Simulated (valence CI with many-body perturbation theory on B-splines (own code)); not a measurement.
## Questions on At79+

Level of theory: configuration interaction combined with many-body perturbation theory (CI+MBPT): four valence electrons over a frozen Dirac-Fock core [He], radial functions for each j: 11 s, 11 p, 9 d, 7 f, 5 g, 2 h, 1 i, with the one-electron correlation potential Σ1, the two-electron term Σ2, the three-electron term Σ3, Breit, model QED; selected CI, second order for the rest (own B-spline code, finite nucleus).

The last digits are not significant, and no measured levels were compared; by estimate large intervals hold to a few tenths of a per cent, small ones and those within an open d or f shell to about a per cent. Among the levels kept, up to 270 cm⁻¹ of a level comes from second order outside the variational space, and about a tenth of that is noise between levels of different J, which matters for small intervals.

Levels are named by their leading jj configuration (3d3/2^4 stands for four electrons in 3d with j = 3/2), which in mixed levels can hold well under half, so a name can repeat and another be missing.

Rates and lifetimes use the calculated energies. Strong lines usually hold to 10 to 20 %, long lifetimes can be off by a factor of two.

Question: What is the ground level?

Answer: (2s^2 2p1/2^2) J=0, composition 68 % 2s²2p² ³P + 32 % 2s²2p² ¹S.

Question: Among levels below 151670 × 10³ cm⁻¹, which E1 lines absorb most strongly from the ground level?

Answer: to (2s^2 2p1/2 3d3/2) J=1 at 0.07960 nm, f = 1.03; to (2s 2p1/2^2 2p3/2) J=1 at 0.3871 nm, f = 0.345; to (2s 2p1/2^2 3p1/2) J=1 at 0.08262 nm, f = 0.298.

Question: Where does the other parity begin?

Answer: At (2s 2p1/2^2 2p3/2) J=2, 24976 × 10³ cm⁻¹.

Question: How well does LS coupling describe the low levels?

Answer: Among the lowest 20 levels the leading LS term, summed over configurations, holds 67 % on average. For single configurations the figures are 67 % in LS and 100 % in jj coupling. Terms mix most in the J = 1 level at 25834 × 10³ cm⁻¹, where the leading one holds 32 %.

Question: What is the ionisation energy?

Answer: 25580 eV; NIST lists 25580 ± 140 eV (theoretical).

Time and hardware: the run behind this took 3.3 min of wall time on one thread of Arm Neoverse V2. The host was shared with other jobs.
